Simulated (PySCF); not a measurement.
Ra⁷⁴⁺ (radium, charge +74) across methods

[Ne] 3s2 3p2, high-spin 3P determinant. All numbers are calculated (PySCF 2.14, scalar relativity by spin-free X2C-1e, in an even-tempered Gaussian basis (17 s from 25 bohr⁻², ratio 2.5; 12 p from 32 bohr⁻², ratio 2.5; 4 d from 120 bohr⁻², ratio 2.7; 4 f from 180 bohr⁻², ratio 2.7)).

```json
{"method": "LDA", "E (hartree)": "-17837.04", "mean ε 3s α (eV)": "-10367.4", "mean ε 3s β (eV)": "-10337.2", "mean ε 3p α (eV)": "-9546.0", "Σ⟨r²⟩ (bohr²)": "0.1304", "⟨S²⟩": "2.000"}
{"method": "r2SCAN", "E (hartree)": "-17851.24", "mean ε 3s α (eV)": "-10383.6", "mean ε 3s β (eV)": "-10341.2", "mean ε 3p α (eV)": "-9555.7", "Σ⟨r²⟩ (bohr²)": "0.1304", "⟨S²⟩": "2.000"}
{"method": "UHF", "E (hartree)": "-17848.78215", "mean ε 3s α (eV)": "-10470.3", "mean ε 3s β (eV)": "-10399.0", "mean ε 3p α (eV)": "-9624.4", "Σ⟨r²⟩ (bohr²)": "0.1304", "⟨S²⟩": "2.000"}
{"method": "M06-L", "E (hartree)": "-17850.29", "mean ε 3s α (eV)": "-10383.7", "mean ε 3s β (eV)": "-10338.3", "mean ε 3p α (eV)": "-9554.5", "Σ⟨r²⟩ (bohr²)": "0.1304", "⟨S²⟩": "2.000"}
{"method": "M06-2X", "E (hartree)": "-17852.66", "mean ε 3s α (eV)": "-10418.4", "mean ε 3s β (eV)": "-10366.1", "mean ε 3p α (eV)": "-9588.7", "Σ⟨r²⟩ (bohr²)": "0.1304", "⟨S²⟩": "2.000"}
{"method": "PBE", "E (hartree)": "-17851.86", "mean ε 3s α (eV)": "-10373.7", "mean ε 3s β (eV)": "-10341.1", "mean ε 3p α (eV)": "-9549.8", "Σ⟨r²⟩ (bohr²)": "0.1304", "⟨S²⟩": "2.000"}
```

**Question.** Estimate the same row for PBE0.

**Answer.** E (hartree) = -17851.23; mean ε 3s α (eV) = -10398.2; mean ε 3s β (eV) = -10356.1; mean ε 3p α (eV) = -9568.8; Σ⟨r²⟩ (bohr²) = 0.1304; ⟨S²⟩ = 2.000.

Spin-orbit coupling is strong in this species (close to jj coupling), so the high-spin LS determinant is a model state, not a physical level.
